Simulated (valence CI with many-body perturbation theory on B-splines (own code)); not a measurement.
## Level structure of Mt4+

Calculated by relativistic CI+MBPT: five valence electrons over a frozen Dirac-Fock core [Rn] 5f14, a basis of 7 s, 7 p, 8 d, 6 f, 4 g, 1 h functions for each j, with the one-electron correlation potential Σ1 (screened to all orders), the two-electron term Σ2, the three-electron term Σ3, Breit, model QED; selected single and double excitations, second order for the rest (own B-spline code, finite nucleus).

No measured spectrum was set against this ion. As an estimate, terms of the open shell hold to 2 to 4 % of their energy, and close levels can change places; different configurations can be misplaced against each other by 1,000 to 8,000 cm⁻¹. Among the levels kept, up to 2000 cm⁻¹ of a level comes from second order outside the variational space, and about a tenth of that is noise between levels of different J, which matters for small intervals.

Levels 181 to 210 of 210, with energies above the lowest level, (6d3/2^4 6d5/2) J=5/2. "Leading %" is the weight of the configuration and term that name the level; weights of strongly mixed levels are sums over their largest components and can fall short. In the jj column 3d3/2^4 stands for four electrons in 3d with j = 3/2. Lifetimes count E1, E2, E3, M1 and M2 decay at the calculated energies, and are blank where another channel may lead or the interval is too uncertain; long ones can be off by a factor of two.

| No. | Configuration | Term | J | E (cm⁻¹) | Leading % | Lifetime | Leading jj |
| --- | --- | --- | --- | --- | --- | --- | --- |
| 181 | 6d⁴7p | ⁴F° | 3/2 | 153850 | 35 | 401 ps | 6d3/2 6d5/2^3 7p1/2 (55 %) |
| 182 | 6d³7s7p | ⁴I° | 9/2 | 154120 | 11 | 613 ps | 6d3/2^2 6d5/2^2 7p1/2 (29 %) |
| 183 | 6d³7s7p | ⁴G° | 5/2 | 154810 | 7 | 419 ps | 6d3/2^2 6d5/2 7s 7p1/2 (41 %) |
| 184 | 6d⁴7p | ²H° | 11/2 | 155760 | 31 | 441 ps | 6d3/2 6d5/2^3 7p1/2 (74 %) |
| 185 | 6d⁴7p | ⁶D° | 7/2 | 155930 | 18 | 199 ps | 6d3/2^3 6d5/2 7p3/2 (57 %) |
| 186 | 6d³7s7p | ²D° | 3/2 | 156200 | 8 | 267 ps | 6d3/2^3 6d5/2 7p3/2 (31 %) |
| 187 | 6d³7s7p | ⁶P° | 5/2 | 156450 | 14 | 391 ps | 6d3/2^2 6d5/2 7s 7p1/2 (40 %) |
| 188 | 6d⁴7p | ²K° | 13/2 | 157300 | 42 | 661 ps | 6d3/2 6d5/2^3 7p1/2 (90 %) |
| 189 | 6d⁴7p | ⁴F° | 9/2 | 157820 | 17 | 411 ps | 6d3/2 6d5/2^3 7p1/2 (50 %) |
| 190 | 6d⁴7p | ⁴P° | 5/2 | 157920 | 14 | 140 ps | 6d3/2^3 6d5/2 7p3/2 (73 %) |
| 191 | 6d⁴7p | ⁴D° | 1/2 | 158030 | 23 | 614 ps | 6d3/2^2 6d5/2^2 7p1/2 (28 %) |
| 192 | 6d⁴7p | ⁴G° | 11/2 | 158090 | 30 | 201 ps | 6d3/2^3 6d5/2 7p3/2 (71 %) |
| 193 | 6d⁴7p | ⁴P° | 3/2 | 158180 | 19 | 179 ps | 6d3/2^3 6d5/2 7p3/2 (37 %) |
| 194 | 6d⁴7p | ⁴F° | 5/2 | 158760 | 16 | 194 ps | 6d3/2^3 6d5/2 7p3/2 (41 %) |
| 195 | 6d⁴7p | ²F° | 7/2 | 159170 | 19 | 225 ps | 6d3/2^3 6d5/2 7p3/2 (37 %) |
| 196 | 6d⁴7p | ⁴F° | 7/2 | 159520 | 16 | 352 ps | 6d3/2 6d5/2^3 7p1/2 (38 %) |
| 197 | 6d³7s7p | ⁶D° | 7/2 | 160150 | 10 | 644 ps | 6d3/2 6d5/2^2 7s 7p1/2 (40 %) |
| 198 | 6d⁴7p | ⁴G° | 5/2 | 160390 | 18 | 386 ps | 6d3/2 6d5/2^3 7p1/2 (40 %) |
| 199 | 6d⁴7p | ⁶F° | 9/2 | 160510 | 25 | 185 ps | 6d3/2^3 6d5/2 7p3/2 (41 %) |
| 200 | 6d⁴7p | ⁴D° | 1/2 | 160570 | 27 | 249 ps | 6d3/2^3 6d5/2 7p3/2 (34 %) |
| 201 | 6d⁴7p | ⁴F° | 3/2 | 160690 | 24 | 339 ps | 6d3/2 6d5/2^3 7p1/2 (34 %) |
| 202 | 6d⁴7p | ²F° | 5/2 | 161320 | 16 | 258 ps | 6d3/2 6d5/2^3 7p1/2 (45 %) |
| 203 | 6d⁴7p | ⁴F° | 9/2 | 161670 | 21 | 125 ps | 6d3/2^3 6d5/2 7p3/2 (81 %) |
| 204 | 6d⁴7p | ⁴G° | 11/2 | 161820 | 21 | 447 ps | 6d3/2 6d5/2^3 7p1/2 (80 %) |
| 205 | 6d⁴7p | ²F° | 7/2 | 162050 | 26 | 161 ps | 6d3/2^3 6d5/2 7p3/2 (60 %) |
| 206 | 6d³7s7p | ⁶F° | 1/2 | 162180 | 12 | 201 ps | 6d3/2^2 6d5/2 7s 7p1/2 (30 %) |
| 207 | 6d³7s7p | ⁴H° | 9/2 | 162720 | 9 | 570 ps | 6d3/2 6d5/2^2 7s 7p1/2 (46 %) |
| 208 | 6d³7s7p | ⁴H° | 7/2 | 162720 | 10 | 165 ps | 6d3/2^3 6d5/2 7p3/2 (36 %) |
| 209 | 6d⁴7p | ⁴D° | 3/2 | 163530 | 16 | 202 ps | 6d3/2^3 6d5/2 7p3/2 (46 %) |
| 210 | 6d⁴7p | ⁴D° | 5/2 | 164060 | 9 | 191 ps | 6d3/2^3 6d5/2 7p3/2 (46 %) |

Where two levels of one J and parity lie close, their mixing, g and order are uncertain.

Timing: the calculation behind this needed 15 min on one thread of Arm Neoverse V1. The host was shared, so the time is rough.
